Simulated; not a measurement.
Ts8+, configuration [Hg] 5f14 6p5 6d10 (not the ground configuration).

All-electron calculation, scalar-relativistic Kohn-Sham, PBE, spin-polarised, spherical densities, finite nucleus; open shells are filled with parallel spins first (spin-orbit coupling, left out, can overturn this in heavy ions); Fermi nuclear charge, rms radius 6.13 fm (estimated from 0.836 A^(1/3) + 0.57 fm). Program: a radial shooting solver on a logarithmic mesh with Libxc functionals.

Energy parts (Ry):
total: -105741.1926
kinetic: 146149.0192
electron-nucleus: -286495.5391
Hartree: 36084.9477
exchange-correlation: -1479.6203

Orbitals (lengths in bohr, moments of r in powers of bohr; r(90%) holds 90 % of the orbital's charge):
orbital  occ.  eigenvalue (Ry)  r(90%)       <r>  <1/r>
1s up       1        -15977.33  0.0173  0.008966  211.7
1s down     1        -15977.32  0.0173  0.008966  211.7
2s up       1        -3335.279  0.0601   0.03774  49.91
2s down     1        -3335.274  0.0601   0.03774  49.91
2p up       3        -2420.054  0.0647   0.03921  33.37
2p down     3        -2420.047  0.0647   0.03921  33.37
3s up       1        -910.0653   0.147   0.09922  17.51
3s down     1        -910.0598   0.147   0.09922  17.51
3p up       3        -667.4963   0.166    0.1105  13.09
3p down     3        -667.4910   0.166    0.1105  13.09
3d up       5        -534.0423   0.159    0.1026  11.66
3d down     5        -534.0370   0.159    0.1026  11.66
4s up       1        -272.1118   0.303    0.2115  7.610
4s down     1        -272.1041   0.303    0.2115  7.610
4p up       3        -193.8006   0.348    0.2416  5.986
4p down     3        -193.7930   0.348    0.2416  5.986
4d up       5        -143.1444   0.367    0.2499  5.323
4d down     5        -143.1364   0.367    0.2499  5.323
4f up       7        -97.93535   0.358    0.2361  4.945
4f down     7        -97.92769   0.358    0.2360  4.945
5s up       1        -79.99562   0.582    0.4141  3.622
5s down     1        -79.98034   0.582    0.4141  3.622
5p up       3        -53.61240   0.685    0.4851  2.892
5p down     3        -53.59902   0.685    0.4850  2.892
5d up       5        -34.80839   0.779    0.5433  2.480
5d down     5        -34.79194   0.779    0.5431  2.481
6s up       1        -22.60894    1.14    0.8177  1.704
6s down     1        -22.55224    1.14    0.8172  1.705
5f up       7        -17.83911   0.926    0.6225  2.074
5f down     7        -17.81280   0.924    0.6219  2.076
6p up       3        -14.91396    1.42     1.008  1.319
6p down     2        -14.84867    1.42     1.008  1.319
6d up       5         -9.34783    1.79     1.256  1.030
6d down     5         -9.29800    1.80     1.260  1.027

The highest occupied level is 6d down at -126.51 eV. The density falls to 0.001 e/bohr^3 at r = 2.77 bohr. Spin moment in Bohr magnetons: 1. The spin density at the nucleus is -76.03 e/bohr^3 (1s -23.71, 2s 10.54, 3s 9.53, 4s 3.66, 5s 6.63, 6s -82.67). Summed over all electrons, <r^2> = 38.74 bohr^2, which gives a Langevin (diamagnetic) susceptibility term of -30.7 x 10^-6 cm^3/mol. The electron density at the nucleus is 6.517e+07 e/bohr^3 (large components only).

Timing: the calculation behind this took 0.47 s of wall time on one thread (processor not recorded).
